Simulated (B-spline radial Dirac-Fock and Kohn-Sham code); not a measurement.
**Binding energies of Am²⁰⁺**

System: Am²⁰⁺, [Xe] 4f14 5d7; nuclear rms radius 5.9048 fm (A = 243).

Calculated with a radial atomic solver, using Dirac-Fock energy differences between relaxed states, corrected for Breit and QED terms. Correlation energy is missing from these numbers. Energies are counted from the vacuum level. Not every subshell is listed.

All terms are in eV, carry their sign (relaxation lowers the binding energy) and add up to the binding energy; ⟨r⟩ is the mean radius of the orbital in the initial state.

```
subshell  −ε (Koopmans)  relaxation    Breit      QED  binding energy  ⟨r⟩ (bohr)
      1s       126348.7      -97.51  -537.16  -287.48        125426.5       0.013
      2s        24439.7      -54.49   -67.90   -48.58         24268.7       0.054
   2p1/2        23583.7      -60.54  -112.34    -4.57         23406.3       0.043
   2p3/2        19084.3      -53.83   -58.50    -6.52         18965.4       0.054
      3s         6644.6      -27.17   -13.72   -11.42          6592.3       0.140
   3p1/2         6255.2      -28.82   -23.03    -1.43          6201.9       0.131
   3p3/2         5198.8      -25.22   -11.23    -1.78          5160.5       0.150
   3d5/2         4381.1      -27.82    -6.70     0.26          4346.8       0.135
      4s         2085.9       -8.96    -3.33    -3.09          2070.5       0.303
   4p1/2         1907.2       -9.16    -5.63    -0.32          1892.1       0.301
   4p3/2         1622.5       -7.48    -2.41    -0.43          1612.2       0.336
   4d5/2         1286.1       -7.42    -1.03     0.10          1277.7       0.343
   4f5/2          912.1       -8.26    -0.21     0.21           903.8       0.328
   4f7/2          898.2       -8.00     0.16     0.16           890.5       0.333
      5s          792.8       -1.49    -0.90    -0.84           789.6       0.615
   5p1/2          716.2       -1.44    -1.44    -0.07           713.3       0.632
   5p3/2          640.2       -1.09    -0.59    -0.10           638.5       0.695
      5d          517.4       -0.90    -0.27     0.04           516.3       0.760
```

For the deepest level, K (1s), the Breit terms make up -0.428 % of the binding energy, QED -0.229 % and orbital relaxation -0.078 %.

Spin-orbit splittings: 2p 4440.8 eV, 3p 1041.3 eV, 4p 279.9 eV, 4f 13.30 eV, 5p 74.81 eV.

Going to the tabulated ground configuration of the next ion removes an electron from O4,5 (5d), computed at 516.3 eV. NIST lists 511 ± 4 eV as the ionisation energy of this species (theoretical), -5.33 eV from the computed value. Where a p, d or f shell is open in either ion the computed value averages over both j values and all terms, while the table refers to the lowest levels; that difference holds spin-orbit splitting (largest in heavy or highly charged ions), term energies where several electrons share open shells, and correlation, and it can reach 10 % or more.
